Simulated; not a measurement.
Relaxation of C2H3BO (7 atoms, charge 0, multiplicity 1), to a largest force component of 0.015 eV/Å in at most 40 steps.

Method: RKS PBE0-D4/6-31G.

```xyz
7
Properties=species:S:1:pos:R:3:forces:R:3
O -1.211 0.786 -0.302 -0.34 0.10 0.43
C -0.024 0.507 0.342 -0.35 1.07 0.52
B 1.309 0.266 -0.308 -0.17 -0.39 0.14
C 0.746 -0.936 -0.018 1.31 -0.33 -0.78
H -1.131 0.583 -1.242 -0.02 -0.07 -0.65
H -0.179 0.750 1.392 -0.03 -0.05 0.04
H 0.489 -1.956 0.136 -0.40 -0.33 0.30
```

**Question.** Where does it end, and by what steps?

**Answer.** The run converged. Limits of this set-up: no polarisation functions. After 13 steps the energy has fallen by 1.001 eV; B3 moved furthest, 1.25 Å. Parted: C2–C4.

| step | energy less start (eV) | largest force component (eV/Å) | accepted |
| --- | --- | --- | --- |
| 0 | 0.0000 | 1.308 | yes |
| 1 | -0.0614 | 0.911 | yes |
| 2 | -0.1256 | 0.734 | yes |
| 3 | -0.2511 | 0.653 | yes |
| 4 | -0.4032 | 0.963 | yes |
| 5 | -0.5193 | 1.356 | yes |
| 6 | -0.7007 | 1.192 | yes |
| 7 | -0.8274 | 0.808 | yes |
| 8 | -0.8937 | 1.197 | yes |
| 9 | -0.9905 | 0.251 | yes |
| 10 | -0.9968 | 0.251 | yes |
| 11 | -1.0012 | 0.040 | yes |
| 12 | -1.0013 | 0.107 | yes |
| 13 | -1.0014 | 0.013 | yes |

```xyz
7
Properties=species:S:1:pos:R:3
O -1.179 1.386 -0.430
C -0.291 0.831 0.423
B 0.410 -0.427 0.209
C 1.023 -1.586 -0.041
H -1.309 0.841 -1.232
H -0.179 1.471 1.295
H 1.524 -2.516 -0.224
```

The run took 22 s on 1 thread of Arm Neoverse V1, with other jobs on the host, peak memory 0.12 GiB.
